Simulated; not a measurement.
`C[Si](F)(F)F` + `CC1=CN1` → `C[Si](C)(F)F` + `FC1=CN1` at 298.15 K and 1 bar (formal exchange of groups at the Si–F bond).

Isolated molecules relaxed with PBE0-D4/def2-TZVP; ΔE leaves out vibrations. CCSD(T)/CBS is the MP2 limit (def2-TZVPP, def2-QZVPP) plus CCSD(T) − MP2 in def2-TZVPP, frozen cores.

```json
{"species": "`C[Si](F)(F)F`", "CCSD(T)/CBS energy (Eh)": "-628.55041", "H − E (kJ/mol)": "140.1", "S (J/(mol·K))": "315.1"}
{"species": "`CC1=CN1`", "CCSD(T)/CBS energy (Eh)": "-171.73902", "H − E (kJ/mol)": "205.5", "S (J/(mol·K))": "284.3"}
{"species": "`C[Si](C)(F)F`", "CCSD(T)/CBS energy (Eh)": "-568.55831", "H − E (kJ/mol)": "230.9", "S (J/(mol·K))": "337.9"}
{"species": "`FC1=CN1`", "CCSD(T)/CBS energy (Eh)": "-231.64140", "H − E (kJ/mol)": "110.0", "S (J/(mol·K))": "271.3"}
```

H − E and S are ideal-gas, rigid-rotor, harmonic terms from PBE0-D4/def2-TZVP, for one conformer and one mirror image of each species. 1 Eh = 2625.50 kJ/mol, R = 8.31446 J/(mol·K).

By hand: ΔE, ΔH, ΔS and ΔG.

ΔE = (-568.55831) + (-231.64140) − (-628.55041) − (-171.73902) = 0.08972 Eh = 235.6 kJ/mol. Δ(H − E) = 230.9 + 110.0 − 140.1 − 205.5 = -4.7, so ΔH = 230.9 kJ/mol. ΔS = 337.9 + 271.3 − 315.1 − 284.3 = 9.8 J/(mol·K). ΔG = 230.9 − 298.15 × (9.8)/1000 = 228.0 kJ/mol.

By hand: the equilibrium constant, and the temperature at which ΔG would vanish if ΔH and ΔS stayed fixed.

log₁₀ K = −ΔG/(RT ln 10) = -39.9. ΔG = 0 at ΔH/ΔS = 23561 K, far beyond where these terms or the molecules hold.

The number of gas molecules stays the same, so ΔS is small and ΔH decides. A doubt of 5 kJ/mol in ΔE shifts log₁₀ K by 0.9 here. Other conformers and mirror images would add mixing entropy, several J/(mol·K) or more a flexible species. These are equilibria of isolated gas molecules and say nothing of rates. Largest T1 diagnostic: 0.013 (customary marks: 0.02 for closed shells, 0.045 for open ones).

Wall times of runs on species here (6 to 11 atoms): PBE0-D4/def2-TZVPP single point (4 runs), 1.1 to 11 s each; MP2/def2-QZVPP single point (4 runs), 6.5 to 48 s each; PBE0-D4/def2-TZVP relaxation (4 runs), 15 to 66 s each; CCSD(T)/def2-TZVPP single point (4 runs), 17 s to 2.7 min each; PBE0-D4/def2-TZVP vibrational analysis (4 runs), 35 s to 4.6 min each. They ran on 2 to 4 threads of Arm Neoverse V2 or Intel Xeon at 2.5 GHz (where recorded). Some hosts were shared, so the times are rough. The program was a development build.
